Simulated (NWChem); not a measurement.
Program: NWChem. System: C₂H₄ClFOSi, charge 0, spin multiplicity 1, at a geometry optimised with B3LYP/def2-SVP. The structure started from a generated list of species. Level: MP2/def2-SVP, 14 core orbitals frozen.

Input file:

```
start mol
memory heap 200 mb stack 800 mb global 1000 mb
geometry units angstroms nocenter noautoz noautosym
  O     -2.631058     0.611915    -0.556951
  C     -1.715737    -0.146859    -0.381814
  C     -0.739491    -0.053153     0.764363
  F     -1.119976     0.919034     1.672255
  Si     1.047865     0.423003     0.232626
  Cl     1.793665    -1.063048    -1.017680
  H     -1.495337    -0.996576    -1.081572
  H     -0.702311    -1.040112     1.267835
  H      1.017495     1.716557    -0.491356
  H      1.877357     0.503350     1.458907
end
basis spherical
  * library def2-svp
end
scf
  rhf
  nopen 0
  maxiter 100
  thresh 1e-7
  semidirect memsize 60000000 filesize 0
end
mp2
  freeze core 14
end
task mp2 energy
```

Output (cleaned and shortened):

```
             Northwest Computational Chemistry Package (NWChem) 7.3.0
             --------------------------------------------------------

                                NWChem Input Module
                                -------------------

 Scaling coordinates for geometry "geometry" by  1.889725989
 (inverse scale =  0.529177249)

                             Geometry "geometry" -> ""
                             -------------------------

 Output coordinates in angstroms (scale by  1.889725989 to convert to a.u.)

  No.       Tag          Charge          X              Y              Z
 ---- ---------------- ---------- -------------- -------------- --------------
    1 O                    8.0000    -2.63105800     0.61191500    -0.55695100
    2 C                    6.0000    -1.71573700    -0.14685900    -0.38181400
    3 C                    6.0000    -0.73949100    -0.05315300     0.76436300
    4 F                    9.0000    -1.11997600     0.91903400     1.67225500
    5 Si                  14.0000     1.04786500     0.42300300     0.23262600
    6 Cl                  17.0000     1.79366500    -1.06304800    -1.01768000
    7 H                    1.0000    -1.49533700    -0.99657600    -1.08157200
    8 H                    1.0000    -0.70231100    -1.04011200     1.26783500
    9 H                    1.0000     1.01749500     1.71655700    -0.49135600
   10 H                    1.0000     1.87735700     0.50335000     1.45890700

 Effective nuclear repulsion energy (a.u.)     348.2410938074

            Nuclear Dipole moment (a.u.)
            ----------------------------
        X                 Y               Z
 ---------------- ---------------- ----------------
     0.0000056692    -0.0000018897    -0.0000018897


 Summary of "ao basis" -> "" (spherical)
 ------------------------------------------------------------------------------
       Tag                 Description            Shells   Functions and Types
 ---------------- ------------------------------  ------  ---------------------
 *                          def2-svp                  on all atoms

 Summary of "ao basis" -> "ao basis" (spherical)
 ------------------------------------------------------------------------------
       Tag                 Description            Shells   Functions and Types
 ---------------- ------------------------------  ------  ---------------------
 O                          def2-svp                 6       14   3s2p1d
 C                          def2-svp                 6       14   3s2p1d
 F                          def2-svp                 6       14   3s2p1d
 Si                         def2-svp                 8       18   4s3p1d
 Cl                         def2-svp                 8       18   4s3p1d
 H                          def2-svp                 3        5   2s1p

                                 NWChem SCF Module
                                 -----------------

  ao basis        = "ao basis"
  functions       =   112
  atoms           =    10
  closed shells   =    32
  open shells     =     0
  charge          =   0.00
  wavefunction    = RHF
  use symmetry    = F
  symmetry adapt  = F

 Summary of "ao basis" -> "ao basis" (spherical)
 ------------------------------------------------------------------------------
       Tag                 Description            Shells   Functions and Types
 ---------------- ------------------------------  ------  ---------------------
 O                          def2-svp                 6       14   3s2p1d
[...]
              MO Center=  6.9D-01,  3.6D-01,  2.8D-01, r^2= 5.0D+00
   Bfn.  Coefficient  Atom+Function         Bfn.  Coefficient  Atom+Function
  ----- ------------  ---------------      ----- ------------  ---------------
    31      1.216722   3 C  s                67      1.167744   5 Si px
    99     -0.626281   8 H  s               109     -0.498783  10 H  s
    35      0.357558   3 C  px               78     -0.352262   6 Cl s
    59      0.344070   5 Si s                86     -0.334679   6 Cl py
    17     -0.295383   2 C  s                87     -0.268036   6 Cl pz

 Vector   35  Occ=0.000000D+00  E= 1.584457D-01
              MO Center=  6.1D-01, -1.1D-01,  3.8D-01, r^2= 4.9D+00
   Bfn.  Coefficient  Atom+Function         Bfn.  Coefficient  Atom+Function
  ----- ------------  ---------------      ----- ------------  ---------------
    31      1.566678   3 C  s                68      1.286480   5 Si py
   104     -0.724384   9 H  s                99     -0.671396   8 H  s
    67      0.665527   5 Si px               78      0.436042   6 Cl s
    60     -0.335852   5 Si s                17     -0.317471   2 C  s
    23     -0.310687   2 C  pz               85     -0.305732   6 Cl px

 center of mass
 --------------
 x =  -0.00124386 y =  -0.00460588 z =  -0.00695641

 moments of inertia (a.u.)
 ------------------
         649.693174133491         325.455557188964         232.433598185501
         325.455557188964        1559.754705913224        -229.126650177589
         232.433598185501        -229.126650177589        1425.487786787822

  Mulliken analysis of the total density
  --------------------------------------

    Atom       Charge   Shell Charges
 -----------   ------   -------------------------------------------------------
    1 O    8     8.33   1.99  1.09  0.72  2.78  1.72  0.02
    2 C    6     5.74   1.99  0.92  0.23  1.90  0.60  0.10
    3 C    6     5.99   1.99  0.90  0.27  1.97  0.80  0.07
    4 F    9     9.37   1.99  1.12  0.83  3.33  2.09  0.01
    5 Si  14    13.16   2.00  1.99  0.99  0.04  5.94  1.19  0.72  0.28
    6 Cl  17    17.35   2.00  1.99  1.20  0.77  5.94  2.09  3.34  0.02
    7 H    1     0.95   0.76  0.17  0.02
    8 H    1     0.91   0.75  0.14  0.03
    9 H    1     1.10   0.74  0.34  0.01
   10 H    1     1.10   0.74  0.35  0.01

       Multipole analysis of the density wrt the origin
       ------------------------------------------------

     L   x y z        total         open         nuclear
     -   - - -        -----         ----         -------
     0   0 0 0     -0.000000      0.000000     64.000000

     1   1 0 0      0.961544      0.000000      0.000006
     1   0 1 0     -0.715231      0.000000     -0.000002
     1   0 0 1      0.147748      0.000000     -0.000002

     2   2 0 0    -43.954116      0.000000    589.106917
     2   1 1 0      5.798506      0.000000   -148.888020
     2   1 0 1      0.883740      0.000000   -104.442246
     2   0 2 0    -37.019002      0.000000    134.752909
     2   0 1 1     -1.519997      0.000000    109.335178
     2   0 0 2    -38.350307      0.000000    198.339656

                   NWChem MP2 Semi-direct Energy/Gradient Module
                   ---------------------------------------------

  Basis functions       =    112
  Molecular orbitals    =    112
  Frozen core           =     14
  Frozen virtuals       =      0
  Active alpha occupied =     18
  Active beta occupied  =     18
  Active alpha virtual  =     80
  Active beta virtual   =     80
  Use MO symmetry       = F
  Use skeleton AO sym   = F

  AO/Fock/Back tols     =   1.0D-09  1.0D-09  1.0D-09

 GA uses MA = F    GA memory limited = T

 Available:
  local mem=  1.15D+08
 global mem=  1.31D+08
 local disk=  0.00D+00
  mp2_memr nvloc                    80
  nvloc new                    80
   1 passes of  18:        3145728                      62309                  28384050.
   1 passes of  18: M    114683628           G      131046912           F     111537900.

 Semi-direct pass number   1 of   1  for RHF alpha+beta  at        6.7s
  vrange nnbf                  5793
  mp2_eaftype                   108  avail_ma_in_mb                   999
 EAF : mp2_eaftype filesize         108   14192025.
  mp2_eaf for mointskh                    108
Node 0 wrote     66.7 Mb in      0.0 s     Agg I/O rate:  1818.4 Mb/s
 Done moints_semi at       12.1s
  mp2_eaftype                   108  avail_ma_in_mb                   891
 EAF : mp2_eaftype filesize         108   14192025.
  mp2_eaf for kh                   108
 Done maket at       12.6s
 Done multipass loop at       12.6s

          -------------------------------------------
          SCF energy               -1000.386192673650
          Correlation energy          -0.852823416572
          Singlet pairs               -0.527605171183
          Triplet pairs               -0.325218245389
          Total MP2 energy         -1001.239016090222
          -------------------------------------------

          ---------------------------------------------------
                    Spin Component Scaled (SCS) MP2
          Same spin pairs                     -0.216812163593
          Same spin scaling factor             0.333333333333
          Opposite spin pairs                 -0.636011252979
          Opposite spin scaling fact.          1.200000000000
          SCS-MP2 correlation energy          -0.835484224772
          Total SCS-MP2 energy             -1001.221676898422
          ---------------------------------------------------

 -----------------------
 Performance information
 -----------------------

 Timer overhead =  2.39D-07 seconds/call

               Nr. of calls         CPU time (s)                 Wall time (s)                GFlops
             ---------------    -------------------     ------------------------------   -------------------
Name         Min   Avg   Max    Min     Avg     Max     Min     Avg     Max   Mx/calls   Min     Max     Sum
mp2: moin     1     1     1    5.4     5.4     5.4      5.4     5.4     5.4     5.4      0.0     0.0     0.0
mp2: make     1     1     1   0.52    0.52    0.52     0.52    0.52    0.52    0.52      0.0     0.0     0.0
mp2: tota     1     1     1    5.9     5.9     5.9      5.9     5.9     5.9     5.9      0.0     0.0     0.0

 The average no. of pstat calls per process was 3.00D+00
 with a timing overhead of 7.18D-07s

 Task  times  cpu:       12.6s     wall:       12.6s

 Total times  cpu:       12.6s     wall:       12.6s
```
